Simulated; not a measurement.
Reactions of C4H11ClFGaSi (`C[Si](C)(C)[CH2][Ga]([F])[Cl]`).

Calculated with an electronic-structure code (gas phase, PBE0-D4/def2-TZVP geometries, no zero-point term in ΔE). CCSD(T)/CBS adds triple-zeta CCSD(T) − MP2 to the extrapolated MP2 energy (def2 sets, frozen cores). This one scheme is used for every species. Functionals use def2-TZVPP. For Ga, Ge outer-core shells are correlated without core-valence functions, which leaves a few kJ/mol of doubt a bond. Scalar relativity is left out up to krypton. One conformer a species, not always the lowest.

| reaction | CCSD(T)/CBS(def2) (kJ/mol) |
| --- | --- |
| `C[Si](C)(C)[CH2][Ga]([F])[Cl]` + `BCl` → `C[Si](C)(C)CBCl` + `[F][GaH][Cl]` | -8 |
| `C[Si](C)(C)[CH2][Ga]([F])[Cl]` + H₂ → tetramethylsilane + `[F][GaH][Cl]` | 6 |
| `C[Si](C)(C)[CH2][Ga]([F])[Cl]` + `O=C/C=C\O` → `[F][Ga-]1([Cl])[O]C=CC=[O+]1` + tetramethylsilane | ? |
| `C[Si](C)(C)[CH2][Ga]([F])[Cl]` + `C[O][GeH3]` → `[F][GaH][Cl]` + `C[O][GeH2][CH2][Si](C)(C)C` | ? |
| `C[Si](C)(C)[CH2][Ga]([F])[Cl]` + H₂O → `O[CH2][Ga]([F])[Cl]` + trimethylsilane | ? |
| `C[Si](C)(C)[CH2][Ga]([F])[Cl]` + `C[Si](F)(F)CO` → `C[Si](C)(C)C[Si](C)(F)F` + `O[CH2][Ga]([F])[Cl]` | 11 |
| `C[Si](C)(C)[CH2][Ga]([F])[Cl]` + H₂O → `[OH][Ga]([F])[Cl]` + tetramethylsilane | -19 |
| `C[Si](C)(C)[CH2][Ga]([F])[Cl]` + `NO` → `C[Si](C)(C)N` + `O[CH2][Ga]([F])[Cl]` | -146 |
| `C[Si](C)(C)[CH2][Ga]([F])[Cl]` + tert-butanol → `CC(C)(C)[O][Ga]([F])[Cl]` + tetramethylsilane | -28 |
| `C[Si](C)(C)[CH2][Ga]([F])[Cl]` + H–F → `[F][Ga]([F])[Cl]` + tetramethylsilane | -33 |

(1) Fill in the missing values. (Estimate.)

Largest T1 diagnostic: 0.018, for `O=C/C=C\O`.

## Answers

(1) The program gave: `C[Si](C)(C)[CH2][Ga]([F])[Cl]` + `O=C/C=C\O` → `[F][Ga-]1([Cl])[O]C=CC=[O+]1` + tetramethylsilane: -137.4 kJ/mol; `C[Si](C)(C)[CH2][Ga]([F])[Cl]` + `C[O][GeH3]` → `[F][GaH][Cl]` + `C[O][GeH2][CH2][Si](C)(C)C`: +15.5 kJ/mol; `C[Si](C)(C)[CH2][Ga]([F])[Cl]` + H₂O → `O[CH2][Ga]([F])[Cl]` + trimethylsilane: +148.1 kJ/mol.

Wall-clock times of runs on species here (2 to 24 atoms): PBE0-D4/def2-TZVPP single point (22 runs), 0.05 to 10 s each on 2 to 8 threads, plus one NVIDIA H100 GPU for 7 of the runs; PBE0-D4/def2-TZVP vibrational analysis (15 runs), 0.15 s to 4.5 min each on 2 to 8 threads, plus one NVIDIA H100 GPU for one of the runs. They ran on various AMD EPYC, Arm Neoverse and Intel Xeon processors (where recorded). Some hosts and some GPUs were shared, so the times are rough. The program was a development build.
